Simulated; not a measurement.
Relaxation path of [GaF3]+ (multiplicity 2). Method: PBE0/def2-TZVP, unrestricted as run.

```xyz
4

Ga    -0.0274    -0.0056    -0.0138
F     -1.4740    -0.9386     0.0036
F      0.0453     1.6238    -0.6475
F      1.4561    -0.6796     0.6577
```
Charge +1, spin multiplicity 2.

Energy above the end point at the optimiser's evaluations (trial steps that it rejected included):

```json
[
 {"evaluation": "1", "kcal/mol": "16.70"},
 {"evaluation": "2", "kcal/mol": "17.68"},
 {"evaluation": "3", "kcal/mol": "15.84"},
 {"evaluation": "4", "kcal/mol": "13.07"},
 {"evaluation": "5", "kcal/mol": "10.66"},
 {"evaluation": "6", "kcal/mol": "6.61"},
 {"evaluation": "7", "kcal/mol": "3.23"},
 {"evaluation": "8", "kcal/mol": "0.39"},
 {"evaluation": "9", "kcal/mol": "0.06"},
 {"evaluation": "10", "kcal/mol": "0.00"},
 {"evaluation": "11", "kcal/mol": "0.00"}
]
```

Distances along the way (Å):

```
evaluation  Ga1–F2  Ga1–F3  Ga1–F4
----------  ------  ------  ------
1             1.72    1.75    1.76
3             1.72    1.76    1.77
5             1.73    1.80    1.82
7             1.70    1.86    1.88
9             1.67    1.80    1.80
11            1.67    1.80    1.80
```

Outcome: the intended bonds are there, in a shape that is planar with angles of 69°, 145° and 146°; minimum (C2v). No other multiplicity that converged ends lower. <S²> = 0.76.
